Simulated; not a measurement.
## Worked example: C2HCl5 + GeH(CH3)Cl2 → C2H2Cl4 + Ge(CH3)Cl3

Gas-phase species: C2HCl5 (pentachloroethane) `ClC(Cl)C(Cl)(Cl)Cl`, singlet; GeH(CH3)Cl2, singlet; C2H2Cl4 (1,1,1,2-tetrachloroethane) `ClCC(Cl)(Cl)Cl`, singlet; Ge(CH3)Cl3 (trichloro(methyl)germane), singlet. The partners trade Cl for H: C–Cl and Ge–H bonds give way to C–H and Ge–Cl.

Shapes, held fixed at every level: PBE0-D4/def2-TZVP. Programs: an electronic-structure code. The zero-point and thermal change to 298 K, harmonic and unscaled (PBE0-D4/def2-TZVP), is +9.3 kJ/mol.

At CCSD(T)/def2-TZVPP; 1 Eh = 2625.50 kJ/mol:

```
    species   energy (Eh)
     C2HCl5  -2375.286819
GeH(CH3)Cl2  -3035.599565
    C2H2Cl4  -1916.169666
 Ge(CH3)Cl3  -3494.778989
```

Problem. Work out ΔH(298 K) of the reaction at this level.

Solution. 
1. Products less reactants: (-1916.169666) + (-3494.778989) − [(-2375.286819) + (-3035.599565)] = -0.062271 Eh = -163.5 kJ/mol.
2. With the thermal change: -163.5 + (+9.3) = -154.2 kJ/mol.

Other levels give -159.6 (r2SCAN0-D4/def2-TZVPP) to -149.3 kJ/mol (CCSD(T)/def2-SVP). No measured value is set beside it here. Relativity is left out for Ge. Outer-core shells of Ge are correlated, in sets that cover them unevenly.

Timing: 24 timed runs behind this (inputs of 8 atoms) needed 1.1 s to 4 min of wall time each (median 7 s), on 2 to 4 threads of various AMD EPYC and Arm Neoverse processors, plus one NVIDIA H100 GPU for 6 of the runs. The hosts and some GPUs were shared with other jobs. The program was a development build.
